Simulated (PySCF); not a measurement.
# Computed vibrations of Tb(Cp)(OCH3)2

Tb(Cp)(OCH3)2 (singlet in the valence; each metal's 4f electrons, 8 of them, lie in its core potential, out of spins and levels). PySCF 2.14.0, RKS PBE0, Tb lcecp-1-SVP with ECP54, C def2-SVP, H def2-SVP, O def2-SVP; non-relativistic Hamiltonian with scalar-relativistic core potentials where named; density fitting; no spin-orbit coupling. Central differences of gradients.

```xyz
21

Tb    0.0000   -0.0092   -0.2288
C     0.0000    1.2154    2.1784
C    -1.1487    0.3828    2.1995
C    -0.7112   -0.9608    2.2031
C     0.7112   -0.9608    2.2031
C     1.1487    0.3828    2.1995
H     0.0000    2.3068    2.2089
H    -2.1860    0.7190    2.2118
H    -1.3543   -1.8417    2.2412
H     1.3543   -1.8417    2.2412
H     2.1860    0.7190    2.2118
O     1.7268    0.0033   -1.3487
C     2.9023    0.0184   -2.0692
H     2.9741    0.9095   -2.7233
H     3.7936    0.0268   -1.4111
H     2.9943   -0.8681   -2.7272
O    -1.7268    0.0033   -1.3487
C    -2.9023    0.0184   -2.0692
H    -2.9943   -0.8681   -2.7272
H    -3.7936    0.0268   -1.4111
H    -2.9741    0.9095   -2.7233
```

Run from Python with OMP_NUM_THREADS=4. Where DIIS fails, smearing, a level shift and second-order steps follow.
It took 9.6 min on 4 threads of AMD EPYC 9R45 96-Core Processor (Zen 5) (shared host).

(1) What are the harmonic wavenumbers and infrared intensities?

(2) Is this a minimum?

An lcecp potential fixes the number of 4f electrons, so in runs with it no electron can move into or out of that shell.

Answers

(1) Modes are labelled in Cs; negative numbers are unstable modes, those under 60 cm⁻¹ near the noise; a finer grid moves soft modes by up to 10 cm⁻¹.
```csv
cm⁻¹,km/mol,symmetry
-24,–,a'
-20,–,a''
9,0.0,a''
31,2.6,a'
44,0.1,a''
51,0.4,a'
148,0.3,a''
154,7.9,a''
175,56.0,a'
192,17.2,a'
232,0.4,a''
245,3.7,a'
252,44.1,a'
428,105.6,a''
429,67.5,a'
632,0.6,a'
633,0.0,a''
790,0.5,a''
791,192.8,a'
801,5.3,a'
850,0.4,a'
850,0.0,a''
908,0.1,a''
909,0.3,a'
1029,26.1,a'
1034,21.7,a''
1071,0.3,a'
1071,0.0,a''
1165,1.8,a'
1182,2.4,a'
1182,1.0,a''
1183,2.3,a'
1183,0.0,a''
1226,670.5,a''
1249,292.0,a'
1274,0.0,a''
1435,0.0,a''
1436,0.8,a'
1471,17.5,a''
1471,0.5,a'
1472,30.1,a''
1472,0.6,a''
1472,2.2,a'
1475,33.6,a'
1482,0.0,a'
1490,0.4,a''
2977,252.9,a''
2980,101.0,a'
3052,26.6,a''
3053,84.4,a'
3054,0.6,a''
3055,102.5,a'
3230,0.2,a'
3232,0.1,a''
3246,0.9,a'
3255,0.6,a''
3262,0.0,a'
```

(2) Yes, within the noise of the softest modes.
